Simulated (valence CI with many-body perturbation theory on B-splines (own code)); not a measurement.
Energy levels of Mc101+

Calculated by valence CI with perturbative core correlation (CI+MBPT): four valence electrons over a frozen Dirac-Fock core [Ne], radial functions for each j: 11 s, 11 p, 9 d, 7 f, 5 g, 2 h, 1 i, with the one-electron correlation potential Σ1 (screened to all orders), the two-electron term Σ2, the three-electron term Σ3, Breit, model QED; selected single and double excitations, second order for the rest (own B-spline code, finite nucleus).

The last digits are not significant, and no measured levels were compared; by estimate large intervals hold to a few tenths of a per cent, small ones and those within an open d or f shell to about a per cent. The start configuration was taken from a lighter ion of the sequence.

Levels 1 to 45 of 79, with energies above the lowest level, (3s^2 3p1/2^2) J=0. "Leading %" is the weight of the configuration and term that name the level; weights of strongly mixed levels are sums over their largest components and can fall short. In the jj column 3d3/2^4 stands for four electrons in 3d with j = 3/2. Lifetimes count E1, E2, E3, M1 and M2 decay at the calculated energies, and are blank where another channel may lead or the interval is too uncertain; long ones can be off by a factor of two.

| No. | Configuration | Term | J | E (× 10³ cm⁻¹) | Leading % | Lifetime | g | Second component | Leading jj |
| --- | --- | --- | --- | --- | --- | --- | --- | --- | --- |
| 1 | 3s2 3p2 | 3P | 0 | 0.00 | 67 |  |  | 33 % 3s2 3p2 1S | 3s^2 3p1/2^2 (100 %) |
| 2 | 3s2 3p2 | 3P | 1 | 28106 | 100 | 4.71 ps | 1.469 |  | 3s^2 3p1/2 3p3/2 (100 %) |
| 3 | 3s2 3p2 | 1D | 2 | 28208 | 66 | 28.3 ps | 1.127 | 34 % 3s2 3p2 3P | 3s^2 3p1/2 3p3/2 (100 %) |
| 4 | 3s 3p3 | 3P° | 2 | 30796 | 48 | 12.8 ps | 1.453 | 23 % 3s 3p3 5S° | 3s 3p1/2^2 3p3/2 (98 %) |
| 5 | 3s 3p3 | 1P° | 1 | 31108 | 24 | 21.9 fs | 1.040 | 22 % 3s 3p3 3D° | 3s 3p1/2^2 3p3/2 (74 %) |
| 6 | 3s2 3p 3d | 3F° | 2 | 31212 | 74 | 30.8 ps | 0.737 | 19 % 3s2 3p 3d 1D° | 3s^2 3p1/2 3d3/2 (98 %) |
| 7 | 3s2 3p 3d | 3D° | 1 | 31994 | 37 | 2.21 fs | 0.887 | 24 % 3s2 3p 3d 1P° | 3s^2 3p1/2 3d3/2 (74 %) |
| 8 | 3s 3p2 3d | 3D | 1 | 33985 | 49 | 7.01 ps | 0.459 | 32 % 3s 3p2 3d 5F | 3s 3p1/2^2 3d3/2 (100 %) |
| 9 | 3s 3p2 3d | 3D | 2 | 34104 | 30 | 4.54 ps | 1.068 | 16 % 3s 3p2 3d 3F | 3s 3p1/2^2 3d3/2 (100 %) |
| 10 | 3s2 3p 3d | 3P° | 2 | 36467 | 48 | 233 fs | 1.259 | 35 % 3s2 3p 3d 3D° | 3s^2 3p1/2 3d5/2 (100 %) |
| 11 | 3s2 3p 3d | 3F° | 3 | 36510 | 46 | 267 fs | 1.074 | 32 % 3s2 3p 3d 1F° | 3s^2 3p1/2 3d5/2 (100 %) |
| 12 | 3s 3p2 3d | 3D | 3 | 39167 | 40 | 265 fs | 1.301 | 16 % 3s 3p2 3d 5D | 3s 3p1/2^2 3d5/2 (100 %) |
| 13 | 3s 3p2 3d | 3D | 2 | 39395 | 27 | 242 fs | 1.028 | 23 % 3s 3p2 3d 3F | 3s 3p1/2^2 3d5/2 (100 %) |
| 14 | 3s2 3p2 | 3P | 2 | 56482 | 66 | 1.11 ps | 1.296 | 33 % 3s2 3p2 1D | 3s^2 3p3/2^2 (99 %) |
| 15 | 3s2 3p2 | 1S | 0 | 56771 | 66 | 1.33 ps |  | 33 % 3s2 3p2 3P | 3s^2 3p3/2^2 (99 %) |
| 16 | 3s 3p3 | 3D° | 2 | 58732 | 50 | 22.2 fs | 1.492 | 44 % 3s 3p3 5S° | 3s 3p1/2 3p3/2^2 (95 %) |
| 17 | 3s 3p3 | 3D° | 3 | 59012 | 96 | 30.6 fs | 1.283 |  | 3s 3p1/2 3p3/2^2 (96 %) |
| 18 | 3s 3p3 | 3P° | 0 | 59125 | 80 | 19.4 fs |  | 19 % 3s2 3p 3d 3P° | 3s 3p1/2 3p3/2^2 (80 %) |
| 19 | 3s 3p3 | 1D° | 2 | 59310 | 50 | 9.49 fs | 1.094 | 18 % 3s2 3p 3d 3D° | 3s 3p1/2 3p3/2^2 (65 %) |
| 20 | 3s 3p3 | 3P° | 1 | 59357 | 24 | 13.0 fs | 1.225 | 20 % 3s 3p3 3S° | 3s 3p1/2 3p3/2^2 (72 %) |
| 21 | 3s 3p3 | 3P° | 1 | 59559 | 35 | 3.36 fs | 1.294 | 26 % 3s 3p3 3S° | 3s 3p1/2 3p3/2^2 (99 %) |
| 22 | 3s2 3p 3d | 3F° | 3 | 59907 | 50 | 5.06 fs | 1.042 | 38 % 3s2 3p 3d 1F° | 3s^2 3p3/2 3d3/2 (96 %) |
| 23 | 3s2 3p 3d | 3P° | 1 | 60075 | 39 | 2.45 fs | 1.105 | 29 % 3s2 3p 3d 3D° | 3s^2 3p3/2 3d3/2 (72 %) |
| 24 | 3s2 3p 3d | 3P° | 0 | 60081 | 80 | 3.16 fs |  | 20 % 3s 3p3 3P° | 3s^2 3p3/2 3d3/2 (80 %) |
| 25 | 3s2 3p 3d | 3D° | 2 | 60083 | 32 | 2.02 fs | 1.030 | 27 % 3s 3p3 1D° | 3s^2 3p3/2 3d3/2 (60 %) |
| 26 | 3s 3p2 3d | 5F | 2 | 61681 | 35 | 93.2 fs | 1.067 | 16 % 3s 3p2 3d 3F | 3s 3p1/2 3p3/2 3d3/2 (87 %) |
| 27 | 3s 3p2 3d | 5D | 0 | 61756 | 77 | 404 fs |  | 14 % 3s 3p2 3d 3P | 3s 3p1/2 3p3/2 3d3/2 (97 %) |
| 28 | 3s 3p2 3d | 5D | 1 | 61782 | 47 | 161 fs | 1.058 | 24 % 3s 3p2 3d 5F | 3s 3p1/2 3p3/2 3d3/2 (100 %) |
| 29 | 3s 3p2 3d | 5F | 3 | 61862 | 38 | 135 fs | 1.080 | 36 % 3s 3p2 3d 3F | 3s 3p1/2 3p3/2 3d3/2 (100 %) |
| 30 | 3p4 | 3P | 2 | 62101 | 35 | 13.0 fs | 1.236 | 18 % 3p4 1D | 3p1/2^2 3p3/2^2 (53 %) |
| 31 | 3s 3p2 3d | 3G | 4 | 62108 | 34 | 2.21 ps | 1.100 | 24 % 3s 3p2 3d 1G | 3s 3p1/2 3p3/2 3d3/2 (100 %) |
| 32 | 3s 3p2 3d | 3F | 2 | 62297 | 50 | 9.59 fs | 0.891 | 10 % 3s2 3d2 3F | 3s 3p1/2 3p3/2 3d3/2 (85 %) |
| 33 | 3p4 | 1S | 0 | 62332 | 40 | 11.4 fs |  | 20 % 3p4 3P | 3p1/2^2 3p3/2^2 (60 %) |
| 34 | 3s 3p2 3d | 1F | 3 | 62437 | 29 | 4.19 fs | 1.010 | 28 % 3s 3p2 3d 3G | 3s 3p1/2 3p3/2 3d3/2 (100 %) |
| 35 | 3s 3p2 3d | 3D | 1 | 62528 | 34 | 3.82 fs | 0.898 | 14 % 3s 3p2 3d 5F | 3s 3p1/2 3p3/2 3d3/2 (100 %) |
| 36 | 3s 3p2 3d | 3D | 3 | 62552 | 26 | 4.32 fs | 1.117 | 18 % 3s 3p2 3d 3G | 3s 3p1/2 3p3/2 3d3/2 (100 %) |
| 37 | 3s 3p2 3d | 3D | 1 | 62573 | 29 | 4.29 fs | 1.440 | 27 % 3s 3p2 3d 5P | 3s 3p1/2 3p3/2 3d3/2 (100 %) |
| 38 | 3s 3p2 3d | 3D | 2 | 62646 | 18 | 2.81 fs | 1.226 | 12 % 3s 3p2 3d 5P | 3s 3p1/2 3p3/2 3d3/2 (84 %) |
| 39 | 3s2 3d2 | 3F | 2 | 62955 | 19 | 2.14 fs | 0.985 | 19 % 3s 3p2 3d 3F | 3s 3p1/2 3p3/2 3d3/2 (55 %) |
| 40 | 3s 3p2 3d | 3D | 1 | 63016 | 34 | 2.05 fs | 0.996 | 28 % 3s 3p2 3d 1P | 3s 3p1/2 3p3/2 3d3/2 (100 %) |
| 41 | 3s 3p2 3d | 3P | 0 | 63076 | 28 | 2.52 fs |  | 21 % 3s2 3d2 3P | 3s^2 3d3/2^2 (34 %) |
| 42 | 3s2 3d2 | 3F | 2 | 63553 | 38 | 1.45 fs | 0.860 | 15 % 3s2 3d2 1D | 3s^2 3d3/2^2 (55 %) |
| 43 | 3s2 3d2 | 3P | 0 | 63924 | 38 | 1.34 fs |  | 28 % 3s 3p2 3d 3P | 3s^2 3d3/2^2 (61 %) |
| 44 | 3s2 3p 3d | 3F° | 4 | 64525 | 99 | 2.71 ps | 1.215 |  | 3s^2 3p3/2 3d5/2 (99 %) |
| 45 | 3s2 3p 3d | 1D° | 2 | 64683 | 45 | 293 fs | 1.183 | 42 % 3s2 3p 3d 3P° | 3s^2 3p3/2 3d5/2 (99 %) |

The ionisation energy to 3s2 3p 2P°_1/2 of the next ion comes out as 20866 eV. All 79 levels together are meant to be complete up to 69825 × 10³ cm⁻¹.

Timing: the run behind this took 3.2 min (wall time) on one thread of Arm Neoverse V2. The host was shared, so the time is rough.
